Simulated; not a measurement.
Consider the formal exchange of groups at a B–S bond: `O[SiH2]SBF` + `COCS` → `FBOCS` + `CS[SiH2]O`.

Program: an electronic-structure code. Geometries: PBE0-D4/def2-TZVP. ΔE: electronic, gas phase. CBS: MP2 limit from def2 TZ/QZ plus the TZ coupled-cluster correction, frozen cores. This one scheme is used for every species. Functionals use def2-TZVPP. B3LYP here is the variant with VWN-RPA as its local correlation; programs differ in this. Each species was taken in one conformer, which may not be the lowest.

| level | ΔE (kJ/mol) | difference from CCSD(T)/CBS |
| --- | --- | --- |
| PBE-D4 | -86.7 | 9.7 |
| r2SCAN-D4 | -91.1 | 5.3 |
| B3LYP-D4 | -95.5 | 0.9 |
| ωB97X-V | -93.2 | 3.2 |
| B2PLYP | -96.7 | -0.3 |
| PBE | -87.0 | 9.4 |
| r2SCAN | -91.1 | 5.3 |
| B3LYP | -96.1 | 0.3 |
| HF/def2-TZVPP | -103.4 | -7.0 |
| MP2/def2-TZVPP | -96.3 | 0.1 |
| CCSD/def2-TZVPP | -97.0 | -0.6 |
| CCSD(T)/def2-TZVPP | -94.7 | 1.7 |
| HF/def2-QZVPP | -104.4 | -8.0 |
| MP2/def2-QZVPP | -97.6 | -1.2 |
| SCS-MP2/def2-QZVPP | -98.5 | -2.1 |
| HF/CBS(def2) | -104.5 | -8.1 |
| CCSD(T)/CBS | -96.4 | 0 |

Largest T1 diagnostic among the species: 0.013.

In def2-TZVPP, CCSD(T) changes the Hartree–Fock value by +8.7 kJ/mol (the triples alone add +2.3 kJ/mol) and MP2 changes it by +7.1 kJ/mol. From PBE to PBE0 (25 % exact exchange), in def2-TZVPP and without D4, ΔE moves by −4.0 kJ/mol.

CCSD(T)/CBS has its own doubt, a few kJ/mol and more with outer-core shells, so smaller differences from it don't rank the levels.

Wall-clock times of runs on species here (9 to 10 atoms): PBE-D4/def2-TZVPP single point (4 runs), 1.4 to 6 s each on 2 to 4 threads; PBE0-D4/def2-TZVP vibrational analysis (2 runs), 3 to 5.4 min each on 2 threads. They ran on various AMD EPYC, Arm Neoverse and Intel Xeon processors. The hosts were shared, and the program was a development build.
